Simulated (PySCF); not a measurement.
Substituent effects on heavy-element NMR

GIAO PBE0/pcJ-1 with dyall-v2z on the heavy atoms, X2C, PBE0-D3(BJ)/def2-SVP geometries, gas phase, PySCF. M is the heaviest atom of each compound, L the lightest kind of atom bonded to it; the spin change is spin–orbit less spin-free X2C; one conformer each, equivalent atoms averaged; a dash stands where the basis or a missing run makes a value unusable.

Known, with spin–orbit coupling:
```
   compound   M  σ(M), ppm  δ(M), ppm (reference)  L  σ(L), ppm  spin change at L, ppm  size of Vzz(M), au
[PdH(CO)3]-  Pd       1560      -3516 (PdCl6(2-))  H      36.25                  +4.45                0.44
```

**Question.** Fill in the table for: [PdCl(CO)3]-.

**Answer.** 
| compound | M | σ(M), ppm | δ(M), ppm (reference) | L | σ(L), ppm | spin change at L, ppm | size of Vzz(M), au |
| --- | --- | --- | --- | --- | --- | --- | --- |
| [PdCl(CO)3]- | Pd | 904 | -2862 (PdCl6(2-)) | C | -23.6 | +2.8 | 0.73 |

Timing: 4 timed runs behind this (inputs of 8 atoms) took 90 s to 7.9 min of wall time each, on one thread of Intel Xeon Platinum 8488C. The hosts were shared with other jobs, which can slow a run.
